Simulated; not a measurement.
Program: an electronic-structure code.

input.yaml

```yaml
crystal:
  periodic: [false, false, false]
  atoms:
    - { symbol: Al, position_ang: [-0.076706, -0.068343, -0.168621] }
    - { symbol: F, position_ang: [0.016412, -1.182429, 1.008183] }
    - { symbol: O, position_ang: [1.130725, -0.152222, -1.321042] }
    - { symbol: Si, position_ang: [2.348321, -1.305912, -1.263547] }
    - { symbol: H, position_ang: [1.832586, -2.653272, -1.351339] }
    - { symbol: H, position_ang: [3.225055, -1.087934, -2.385958] }
    - { symbol: H, position_ang: [3.136101, -1.216436, -0.055039] }
    - { symbol: H, position_ang: [-1.136094, 0.965048, -0.252738] }
basis:
  gaussian: { orbitals: STO-3G }
hamiltonian:
  xc: cam_b3lyp
  dispersion: d4
md:
  timestep: 0.5
  n_steps: 25
  ensemble: nvt_langevin
  temperature: 3000.0
  initial_velocities: maxwell_boltzmann
  seed: 821864
  friction: 0.001
  masses: [{ species: Al, mass: 0.0 }]
```

Launched with:

```bash
$ dft run input.yaml --threads 1 --pin off --max-ram 2048MiB --backend cpu --events-out ev --progress --plain --runs-dir out
```

Problem. Does this input run?

Solution. The input was rejected before any iteration.

```
Error: invalid value for `md.masses[].mass`: must be finite and > 0; got 0 u
```

Time and hardware: the CAM-B3LYP-D4/STO-3G dynamics run behind this (8 atoms in its input) lasted 0.02 s of wall time on one thread of Arm Neoverse V1. The host was shared with other jobs. The program was a development build.
